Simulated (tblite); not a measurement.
Compound: C5H11NO2Si.
Atom-mapped SMILES: `[CH3:1][O:2][SiH:3]([C:4]#[C:5][CH2:6][NH2:7])[O:8][CH3:9]` (hydrogens: H10, H11, H12 on C1; H13 on Si3; H14, H15 on C6; H16, H17 on N7; H18, H19, H20 on C9)

Computed with GFN2-xTB (tblite), gas phase: L-BFGS steps from a force-field or distance-geometry start until the largest atomic force falls under 0.01 eV/Å.

Step 0: E = -791.7397 eV
```
atom  x, y, z in Å  |  force x, y, z in eV/Å
C1     -2.2768    2.1676   -0.2643   -0.832   0.051   0.415
O2     -2.2854    0.8156    0.1296    0.917  -0.235  -0.613
Si3    -1.2572   -0.2470   -0.6551   -0.703  -0.061  -0.156
C4      0.5354    0.0916   -0.2632   -0.514  -0.167   0.010
C5      1.6894    0.2887    0.0166    0.152   0.542   0.344
C6      3.0962    0.5277    0.3228   -0.134   0.009  -0.007
N7      3.9300   -0.4761   -0.3251   -0.037  -0.480   0.308
O8     -1.7049   -1.8025   -0.2962    0.299   1.080   0.535
C9     -1.8134   -2.1854    1.0638   -0.152  -0.160  -0.060
H10    -1.3108    2.6366   -0.1014    0.181  -0.074  -0.139
H11    -3.0173    2.7030    0.3525    0.172  -0.227  -0.070
H12    -2.5955    2.2726   -1.3088    0.275  -0.041   0.105
H13    -1.4688   -0.0367   -2.1020    0.053  -0.369   0.320
H14     3.4113    1.5217   -0.0184   -0.112  -0.056  -0.097
H15     3.2590    0.4984    1.4095   -0.038  -0.137  -0.112
H16     3.6125   -1.3980   -0.0025    0.276   0.276  -0.144
H17     3.7497   -0.4463   -1.3208    0.092  -0.004  -0.186
H18    -2.6032   -1.6167    1.5738    0.294   0.042  -0.119
H19    -2.0977   -3.2369    1.1080    0.042  -0.082  -0.193
H20    -0.8577   -2.0670    1.5934   -0.231   0.093  -0.139
```

**Question.** Estimate the geometry and energy of step 1. (The exact step hangs on the optimiser's Hessian estimate; all steps are aligned on step 0, rigid shifts and turns removed.)

**Answer.** E = -791.7988 eV, largest force 1.200 eV/Å
```
atom  x, y, z in Å  |  force x, y, z in eV/Å
C1     -2.2886    2.1684   -0.2583   -0.043  -0.075   0.102
O2     -2.2723    0.8122    0.1208    0.512   0.025  -0.356
Si3    -1.2673   -0.2479   -0.6573   -0.237   0.084  -0.199
C4      0.5281    0.0892   -0.2631    0.647   0.057   0.275
C5      1.6915    0.2964    0.0216   -1.175   0.245  -0.016
C6      3.0943    0.5278    0.3227    0.034  -0.034   0.017
N7      3.9295   -0.4829   -0.3207    0.010   0.077  -0.119
O8     -1.7006   -1.7871   -0.2885    0.136   0.647   0.466
C9     -1.8156   -2.1877    1.0630   -0.041  -0.040  -0.035
H10    -1.3082    2.6355   -0.1034   -0.108  -0.142  -0.139
H11    -3.0148    2.6997    0.3515   -0.120  -0.093   0.172
H12    -2.5916    2.2720   -1.3073    0.195  -0.023   0.107
H13    -1.4680   -0.0420   -2.0975    0.019  -0.365   0.166
H14     3.4097    1.5209   -0.0198   -0.073  -0.057  -0.098
H15     3.2584    0.4964    1.4079   -0.025  -0.114  -0.063
H16     3.6165   -1.3940   -0.0046    0.104  -0.151   0.014
H17     3.7510   -0.4464   -1.3234    0.145  -0.040   0.075
H18    -2.5990   -1.6161    1.5721    0.191   0.052  -0.050
H19    -2.0971   -3.2381    1.1052    0.019  -0.114  -0.226
H20    -0.8610   -2.0657    1.5914   -0.190   0.062  -0.094
```

The energy changes by -0.0591 eV. The first-order estimate −F·Δx gives -0.0901 eV and the mean of the old and new forces, exact on a quadratic surface, -0.0590 eV. The step makes an angle of 0° with the force vector and moves no atom by more than 0.018 Å.

What follows is the cost of the whole relaxation. The run took 1.2 s wall on one thread of an Intel Xeon Platinum 8259CL at 2.50 GHz, no GPU (shared host).
